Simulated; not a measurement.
Results of a calculation; reference values are marked as such.
All-electron atom: the thorium ion Th0.25+ in [Rn] 6d(up 1.75, down 0) 7s2 (fractional occupations, a model configuration).

Level of theory: scalar-relativistic Kohn-Sham, r2SCAN, spin-polarised, spherical densities, finite nucleus; meta-GGA in the generalised Kohn-Sham scheme; Fermi nuclear charge, rms radius 5.7848 fm (a radial shooting solver on a logarithmic mesh with Libxc functionals).

Energy parts (hartree):
total: -26436.5907
kinetic: 30783.5424
electron-nucleus: -66632.9753
Hartree: 9866.5792
exchange-correlation: -453.7370

Orbitals (lengths in bohr, moments of r in powers of bohr; <r^-3> diverges for s and p1/2; r(max) is where P^2 peaks):
orbital  occ.  eigenvalue (hartree)  <r^-3>       <r^4>    r(max)
1s down     1             -4043.836       -   2.204e-07  0.008451
1s up       1             -4043.835       -   2.204e-07  0.008451
2s up       1             -751.2608       -  0.00003049   0.04994
2s down     1             -751.2594       -  0.00003049   0.04994
2p up       3             -628.9930   43300  0.00002718   0.04243
2p down     3             -628.9919   43300  0.00002718   0.04243
3s up       1             -188.8742       -    0.001075    0.1411
3s down     1             -188.8740       -    0.001075    0.1411
3p up       3             -154.6041   10440    0.001264    0.1433
3p down     3             -154.6038   10440    0.001264    0.1433
3d up       5             -123.7047    1179   0.0009766    0.1172
3d down     5             -123.7038    1179   0.0009766    0.1172
4s up       1             -47.85031       -     0.02202    0.3149
4s down     1             -47.84945       -     0.02202    0.3149
4p up       3             -36.60205    2707     0.03026    0.3353
4p down     3             -36.60139    2707     0.03026    0.3353
4d up       5             -24.84924   277.7     0.03857    0.3389
4d down     5             -24.84833   277.7     0.03857    0.3389
4f up       7             -12.28748   61.05     0.04698    0.2970
4f down     7             -12.28637   61.05     0.04697    0.2970
5s up       1             -10.62892       -      0.4187    0.6609
5s down     1             -10.62497       -      0.4191    0.6608
5p up       3              -7.20671   613.4      0.6854    0.7325
5p down     3              -7.20317   613.1      0.6865    0.7325
5d up       5              -3.46847   50.91       1.465    0.8331
5d down     5              -3.46585   50.87       1.463    0.8333
6s up       1              -1.78935       -       10.35     1.420
6s down     1              -1.78080       -       9.973     1.416
6p up       3              -0.95798   100.3       24.24     1.684
6p down     3              -0.93060   104.8       22.97     1.671
7s up       1              -0.22629       -       430.2     3.459
7s down     1              -0.19722       -       559.6     3.616
6d up    1.75              -0.18464   4.253       194.5     2.404
6d down     0              -0.13886   4.135       252.2     2.381

The highest occupied level is 6d up at -5.024 eV. Spin moment in Bohr magnetons: 1.75. Summed over all electrons, <r^2> = 104.5 bohr^2, which gives a Langevin (diamagnetic) susceptibility term of -82.7 x 10^-6 cm^3/mol. The density falls to 0.001 e/bohr^3 at r = 5.39 bohr.

Run time: the calculation behind this needed 0.27 s of wall time on one thread (processor not recorded).
